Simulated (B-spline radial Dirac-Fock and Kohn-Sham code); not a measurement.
## Form factor and incoherent scattering function of Tm

System: atomic thulium, 1s2 2s2 2p6 3s2 3p6 3d10 4s2 4p6 4d10 4f12 5s2 5p6 5d1 6s2 (not the ground configuration).

The run's input, task.json:

```json
{"items": [{
  "Z": 69,
  "q": 0,
  "cfg": [[1, 0, 2], [2, 0, 2], [2, 1, 6], [3, 0, 2], [3, 1, 6], [3, 2, 10], [4, 0, 2], [4, 1, 6], [4, 2, 10], [4, 3, 12], [5, 0, 2], [5, 1, 6], [5, 2, 1], [6, 0, 2]],
  "A": 169,
  "rrms": 5.2256,
  "do": ["scatter"],
  "s": [0.0, 0.05, 0.06, 0.07, 0.08, 0.1, 0.13, 0.15, 0.19, 0.23, 0.28, 0.35, 0.43, 0.52, 0.64, 0.78, 0.95, 1.17, 1.43, 1.75, 2.14, 2.62, 3.2],
  "pz": [0, 0.1, 0.15, 0.22, 0.32, 0.47, 0.68, 1.0, 1.5, 2.2, 3.2, 4.7, 6.9, 10.0, 15.0, 22.0, 32.0, 47.0, 69.0, 100.0, 150.0],
  "hv_scatter": [1000, 2000, 10000, 17479.3, 30000, 50000, 200000, 1000000]
}]}
```

Run with: `python xray_run.py task.json out`

These are calculated numbers from a radial finite-basis atomic code; the model is Dirac-Fock densities. f₀ is the Fourier transform of the spherical electron density, S the Waller-Hartree incoherent function, and s = sin θ/λ. The electron scattering factor follows from the Mott-Bethe formula f_e = 0.023934 Å⁻¹·(Z − f₀)/s².

```csv
s (Å⁻¹),f₀,S,f_e (Å)
0,69.000,0.000,–
0.05,67.665,1.823,12.778
0.06,67.146,2.420,12.327
0.07,66.575,3.018,11.843
0.08,65.967,3.602,11.341
0.1,64.682,4.713,10.335
0.13,62.680,6.289,8.951
0.15,61.332,7.330,8.156
0.19,58.623,9.413,6.880
0.23,55.892,11.428,5.930
0.28,52.493,13.796,5.039
0.35,47.937,16.880,4.115
0.43,43.239,20.098,3.335
0.52,38.670,23.266,2.685
0.64,33.572,26.872,2.070
0.78,28.723,30.538,1.584
0.95,24.134,34.468,1.190
1.17,19.990,38.916,0.857
1.43,16.936,43.424,0.609
1.75,14.473,47.795,0.426
2.14,11.978,51.584,0.298
2.62,9.254,54.843,0.208
3.2,6.907,57.697,0.145
```

f₀ starts at the number of electrons, 69, and has fallen to half at s ≈ 0.62 Å⁻¹. The sum of ⟨r²⟩ over the electrons is 79.20 bohr². It fixes the forward electron scattering factor, f_e(0) = (a₀/3)Σ⟨r²⟩ = 13.970 Å.
